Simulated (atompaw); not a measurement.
Plane-wave convergence, PAW (atompaw) potential for V

```
Element                 : vanadium (V)
Generator               : atompaw 4.2.0.5
Type                    : PAW
Functional              : PBE
Relativity              : scalar-relativistic
Frozen core             : [Ar]
Valence charge          : 5
Reference configuration : 3d3 4s1 4p1
Partial waves           : 4s (bound): rc 3.00 bohr; 4s channel at 1.25 Ry: rc 3.00 bohr; 4p (bound): rc 3.00 bohr; 4p channel at 0.3 Ry: rc 3.00 bohr; 3d (bound): rc 1.90 bohr; 3d channel at 4.65 Ry: rc 1.90 bohr
Local potential         : ultrasoft scheme with l = 3 at -0.5 Ry, radius 2.95 bohr
Core correction         : smooth core density matched at 1.65 bohr
Augmentation charge     : sinc compensation charge, radius 2.35 bohr; PAW radius 3.00 bohr; waves and projectors: custom rrkj vanderbiltortho
```

The pseudo-atom Hamiltonian at the reference potential is diagonalised in spherical Bessel functions j_l(qr) that vanish at 20 bohr, with q² up to the cutoff. All-electron valence levels (Ry): 4s -0.4066, 4p -0.1542, 3d -0.4776.

Q: How do the lowest levels (Ry) of each channel move with the cutoff, and are there ghosts?

A:

| cutoff (Ry) | s #1 | s #2 | p #1 | d #1 | f #1 | f #2 | Σ f·Δε (mRy) |
| --- | --- | --- | --- | --- | --- | --- | --- |
| 8 | -0.4066 | -0.0239 | -0.1542 | 0.0263 | 0.0883 | 0.2054 | 1511.8 |
| 12 | -0.4067 | -0.0239 | -0.1542 | 0.0232 | 0.0883 | 0.2054 | 1502.5 |
| 18 | -0.4067 | -0.0239 | -0.1542 | -0.4089 | 0.0883 | 0.2054 | 206.2 |
| 30 | -0.4067 | -0.0239 | -0.1542 | -0.4770 | 0.0883 | 0.2054 | 1.9 |
| 40 | -0.4067 | -0.0239 | -0.1542 | -0.4773 | 0.0883 | 0.2054 | 0.9 |
| 50 | -0.4067 | -0.0239 | -0.1542 | -0.4776 | 0.0883 | 0.2054 | 0.2 |
| 400 | -0.4067 | -0.0239 | -0.1542 | -0.4776 | 0.0883 | 0.2054 | 0.0 |

Result: no extra level below or beside the all-electron valence levels (s, p, d, f tested); 10 mRy is reached at 30 Ry and 1 mRy at 40 Ry.

The atompaw run behind this needed 10 s of wall time on one thread (processor not recorded).
